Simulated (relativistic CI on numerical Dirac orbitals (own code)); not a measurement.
# Fl91+: sensitivity of the levels to the model

Base calculation: Dirac-Coulomb-Breit CI, KLI orbitals optimised for each configuration, a model potential for QED, unscaled Slater integrals.

Configurations in the expansion (outside the closed core [Ne]): 3s2.3p6.3d5, 3s2.3p5.3d6, 3s2.3p4.3d7, 3s.3p6.3d6, 3p6.3d7, 3s2.3p6.3d4.4s, 3s.3p5.3d7, 3s2.3p6.3d4.4p, 3s2.3p6.3d4.4d, 3s2.3p5.3d5.4s, 3s2.3p6.3d4.4f, 3s2.3p6.3d3.4s2, 3s2.3p6.3d3.4s.4d, 3s2.3p6.3d4.5s, 3s2.3p6.3d3.4p2, 3p6.3d6.4s. Levels of other configurations are missing.

The lowest level and the first level of each name with at least 55 % of one term (blank where a level has no safe partner in the second run):

| Level | Base (eV) | Shift (eV) |
| --- | --- | --- |
| 3s2.3p6.3d5 2D_5/2 | 0.00 | 0.00 |
| 3s2.3p6.3d5 2D_3/2 | 599.94 | -5.60 |
| 3s2.3p6.3d5 2I_13/2 | 1066.06 | -0.28 |
| 3s2.3p6.3d5 4G_9/2 | 1066.36 | +0.59 |
| 3s2.3p6.3d5 4D_1/2 | 1081.62 | -0.01 |
| 3s2.3p6.3d5 4F_5/2 | 1101.06 | -2.04 |
| 3s2.3p6.3d5 2P_3/2 | 1155.87 | -7.35 |
| 3s2.3p5.3d6 4H°_13/2 | 1617.34 | +5.29 |
| 3s2.3p5.3d6 4I°_15/2 | 1627.89 | +3.73 |

At this charge energies of transitions that change n are usually good to better than 1 %, and those within a shell (Δn = 0) to a few per cent.

One thing was changed in a second run, which moved the levels as shown. Which?
A. only the first configuration
B. valence Slater integrals scaled by 0.9
C. QED terms removed
D. Breit term removed
E. configuration mixing switched off

B. Valence Slater integrals scaled by 0.9. Scaling acts on the splittings between terms and on the mixing, and leaves the fine structure of pure LS terms nearly alone; in jj coupling it moves the levels of one term differently.

LS names give the leading component of a level, which can be under half, so a name can repeat, a term be missing and a line seem to break the LS rules.

Two timed runs behind this took 1.5 s of wall time each, on one thread (processor not recorded).
